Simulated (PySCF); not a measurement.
Isomers of C7H10O, from PBE0-D3(BJ)/def2-SVP geometry optimisation, gas phase in PySCF. One conformer each, no zero-point energy, no frequencies.

Task: Which is lower in electronic energy at this level?
A. `[O:1]=[C:2]([CH:3]1[CH2:4][CH2:5]1)[CH:6]1[CH2:7][CH2:8]1` with O1–C2–C3–C4 31°, O1–C2–C6–C7 -35°: A = 5637, B = 1188, C = 1156 MHz, dipole 2.56 D
B. `[CH3:1][O:2][C:3]1=[CH:4][CH2:5][CH2:6][CH:7]=[CH:8]1` with C1–O2–C3–C4 -1°, C3–C4–C5–C6 32°, C4–C5–C6–C7 -44°, C5–C6–C7–C8 31°, O2–C3–C8–C7 167°: A = 4522, B = 1497, C = 1169 MHz, dipole 0.94 D

Result: B. That is 2-methoxy-1,3-cyclohexadiene (`C1CCC=CC=1OC`), 3.4 kcal/mol below the other.

```csv
SMILES,mapped SMILES,E (Eh),relative (kcal/mol),relative (kJ/mol),dipole (D)
COC1=CCCC=C1,[CH3:1][O:2][C:3]1=[CH:4][CH2:5][CH2:6][CH:7]=[CH:8]1,-347.29996,0.0,0.0,0.94
O=C(C1CC1)C1CC1,[O:1]=[C:2]([CH:3]1[CH2:4][CH2:5]1)[CH:6]1[CH2:7][CH2:8]1,-347.29460,3.4,14.1,2.56
```

As drawn, the lower has a C=C bond outside aromatic rings, which the higher lacks; the higher has a three-membered ring and a C=O bond, which the lower lacks.

Of two timed runs behind this (PBE0-D3(BJ)/def2-SVP geometry optimisation; inputs of 18 atoms), the shorter needed 67 s of wall time and the longer 71 s, on one thread of Arm Neoverse V2 (where recorded). Some hosts were shared with other jobs, which can slow a run.
